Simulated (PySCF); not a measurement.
**Finite-field polarisability of Os²⁺ (osmium, charge +2)**

[Xe] 4f14 5d6, high-spin 5D determinant. Computed with PySCF 2.14 in aug-cc-pVTZ-PP with ECP60MDF (6s6p5d3f2g, 88 functions), with scalar relativity through the core potential. Frozen: 5s2 5p6. Energy changes in a uniform field (μhartree):

```
axis  F (au)        HF       MP2      CCSD   CCSD(T)
   x  0.0043   -99.043  -102.658  -104.043  -105.224
   x  0.0086  -396.282  -410.755  -416.298  -421.025
   z  0.0045  -101.355  -102.863  -104.801  -105.879
   z   0.009  -405.585  -411.622  -419.387  -423.707
```

By symmetry the remaining axis equals x.

Task: Derive α along x at CCSD(T) from the two fields.

Result: With ΔE = −αF²/2 − γF⁴/24, α = −(16 ΔE(F) − ΔE(2F))/(6F²) = 11.38 bohr³.

Task: And the mean polarisability at each level?

Result: The components xx, yy, zz at CCSD(T) are 11.38, 11.38, 10.46, the third axis being equal by symmetry to one of the two computed. Means: HF 10.48, MP2 10.79, CCSD 10.95, CCSD(T) 11.07 bohr³.

Spin-orbit coupling, absent here, splits the open shell strongly.
